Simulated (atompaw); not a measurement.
## Pu: PAW (atompaw) pseudisation with LDA (PW92), scalar-relativistic reference atom.

plutonium, PAW, made with atompaw 4.2.0.5 (LDA (PW92), scalar-relativistic). Core [Xe] 4f14 5d10, reference 5f6 6s2 6p6 6d0 7s2 7p0. Waves: 6s (bound): rc 1.70 bohr; 7s (bound): rc 2.20 bohr; 6p (bound): rc 2.60 bohr; 7p (bound, empty): rc 2.60 bohr; 6d (bound, empty): rc 2.60 bohr; 6d channel at 4.55 Ry: rc 2.60 bohr; 5f (bound): rc 2.60 bohr; 5f channel at 0.65 Ry: rc 2.60 bohr. Local part: troulliermartins scheme with l = 4 at 1 Ry, radius 2.35 bohr. Core correction: smooth core density matched at 1.55 bohr. Augmentation charge: sinc compensation charge, radius 2.30 bohr; PAW radius 2.60 bohr; waves and projectors: custom polynom vanderbiltortho.

Poles of the logarithmic derivatives, all-electron (AE) and pseudo (PS). s: poles at -3.4, 4.5 (AE) and -3.4, 2.8, 4.6 (PS) Ry. p: poles at -1.1 (AE) and -1.1 (PS) Ry. d: poles at 1.8 (AE) and 1.8 (PS) Ry. f: poles at 0.1 (AE) and 0.1 (PS) Ry. Test radius 2.60 bohr.

* Cutoffs needed: 25 Ry and 40 Ry (the cutoffs (Ry, on a coarse ladder) from which the occupation-weighted sum of valence levels, in a spherical-Bessel basis at the reference potential, stays within 10 and 1 mRy of its value at 400 Ry)
* Ghost test: no extra level below or beside the all-electron valence levels (s, p, d, f tested) (spherical-Bessel basis up to 400 Ry, 20 bohr box)
* Lowest eigenvalue of the overlap operator: 0.02 (s channel)
* Overlap eigenvalues printed by atompaw (projector basis): 0.0456, 1.61, 1.85, 5.96, 27.3, 73.8, 967, 1.41e+03
* Share of each valence orbital outside the PAW sphere: 6s 2 %, 7s 88 %, 6p 10 %, 7p 97 %, 6d 68 %, 5f 8 %

The atompaw run behind this took 24 s of wall time on one thread (processor not recorded).
